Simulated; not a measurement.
Three-fold rotor about Sn2–Si3 in FH3SiSn (SMILES [F][Sn][SiH3]); single points on GFN2-xTB geometries with the dihedral held.
Staggered geometry (60°) (charge 0, multiplicity 1):
| atom | x (Å) | y (Å) | z (Å) |
|---|---|---|---|
| F | 2.6209 | 0.7489 | -0.1906 |
| Sn | 1.7742 | -1.0797 | 0.2279 |
| Si | -0.6518 | -0.0854 | 0.0381 |
| H | -0.9788 | 0.4999 | -1.2813 |
| H | -0.9493 | 1.0055 | 0.9929 |
| H | -1.7912 | -1.0122 | 0.2587 |

Frozen-core correlation. Filled d and f shells under p-block atoms count as core. CBS: X⁻³ extrapolation of the correlation energy, Hartree–Fock from the larger set. MP2 and its Hartree–Fock in def2-QZVPP are density fitted.

Codes used: the program with Gaussian orbitals. Values without a source in brackets are computed. In def2 rows elements past Kr take small-core potentials, without spin–orbit coupling.

Energies above the staggered point (kcal/mol):

| dihedral (°) | PBE/def2-TZVPP | MP2/CBS(def2-TZVPP, def2-QZVPP) + ΔCCSD(T)/def2-TZVPP |
|---|---|---|
| 0 | 0.289 | 0.401 |
| 20 | 0.212 | 0.299 |
| 40 | 0.071 | 0.104 |
| 60 | 0.000 | 0.000 |
| 80 | 0.080 | 0.112 |
| 100 | 0.215 | 0.300 |
| 120 | 0.283 | 0.393 |

Moments of inertia of the two ends about the bond: 80.405 and 5.395 u Å².

Task: Fit V = V₃/2 (1 − cos 3φ) + V₆/2 (1 − cos 6φ), φ counted from the staggered point, and estimate the harmonic torsional frequency.

Result: 
V₃ is the energy at φ = 60°; at φ = 20° (mean of both sides) V = 0.25 V₃ + 0.75 V₆. The reduced moment I₁I₂/(I₁ + I₂) = 5.056 u Å² gives F = 16.8576/I = 3.334 cm⁻¹ (a rough rule where the frame isn't a symmetric top). Near the minimum V = kφ²/2 with k = (9V₃ + 36V₆)/2, and ω = √(2Fk), with 1 kcal/mol = 349.755 cm⁻¹.
- PBE/def2-TZVPP: V₃ = 0.29, V₆ = 0.004 kcal/mol, k = 481 cm⁻¹/rad², ω = 57 cm⁻¹
- MP2/CBS(def2-TZVPP, def2-QZVPP) + ΔCCSD(T)/def2-TZVPP: V₃ = 0.40, V₆ = 0.011 kcal/mol, k = 698 cm⁻¹/rad², ω = 68 cm⁻¹
